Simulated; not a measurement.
Reactions of C3H9BO (`BC(O)CC`).

Isolated molecules relaxed with PBE0-D4/def2-TZVP; ΔE leaves out vibrations. CBS: MP2 limit from def2 TZ/QZ plus the TZ coupled-cluster correction, frozen cores. This one scheme is used for every species, atoms too. DFT in def2-TZVPP. No spin–orbit coupling; open shells (•) take unrestricted orbitals. Spin–orbit coupling would lower the free atoms: a little for B, C, O. One conformer a species, not always the lowest. Close contacts that the SMILES don't draw, and that count in the energies: O···B 1.67 Å in `BC(O)CC`; Cl···B 2.13 Å in `BC(Cl)CC`; O···B 1.68 Å in `BCO`.

```tsv
reaction	CCSD(T)/CBS(def2) (kJ/mol)
`BC(O)CC` + HCl → `BC(Cl)CC` + H₂O	?
`BC(O)CC` + `[NH2][AlH2]` → `CC[NH][AlH2]` + `BCO`	?
`BC(O)CC` + HCl → `CCC(O)Cl` + BH₃	45
`BC(O)CC` + `C=CS` → `BSC=C` + `CCCO`	-101
`BC(O)CC` + H₂S → `CCC(O)S` + BH₃	49
`BC(O)CC` → `BCC(C)O`	-10
`BC(O)CC` + BH₃ → `BCC(B)O` + CH₄	-41
`BC(O)CC` → B• + 3 C• + 9 H• + O•	5334
```

**Question.** Fill in the missing values. (An estimate is asked.)

**Answer.** The program gave: `BC(O)CC` + HCl → `BC(Cl)CC` + H₂O: -38.1 kJ/mol; `BC(O)CC` + `[NH2][AlH2]` → `CC[NH][AlH2]` + `BCO`: +53.6 kJ/mol.

Largest T1 diagnostic: 0.014, for `BSC=C`.

Wall times of runs on species here (2 to 14 atoms): PBE0-D4/def2-TZVPP single point (17 runs), 0.2 to 4.5 s each; CCSD(T)/def2-TZVPP single point (17 runs), 0.25 s to 10 min each. They ran on 2 to 4 threads of various AMD EPYC, Arm Neoverse and Intel Xeon processors (where recorded). Some hosts were shared, and the program was a development build.
